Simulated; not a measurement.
O (SMILES [O]), triplet.

Here is a job for the program.
Input:
```yaml
crystal:
  periodic: [false, false, false]
  atoms:
    - {symbol: O, position_ang: [0.00000000, 0.00000000, 0.00000000]}
basis:
  gaussian:
    orbitals: cc-pVTZ
hamiltonian:
  xc: hf
magnetization: {spin_polarized: true, initial_magnetization: 2}
```

**Question.** What does this run give for the number of basis functions, <S^2>?

**Answer.** 
number of basis functions: 30
<S^2>: 2.007
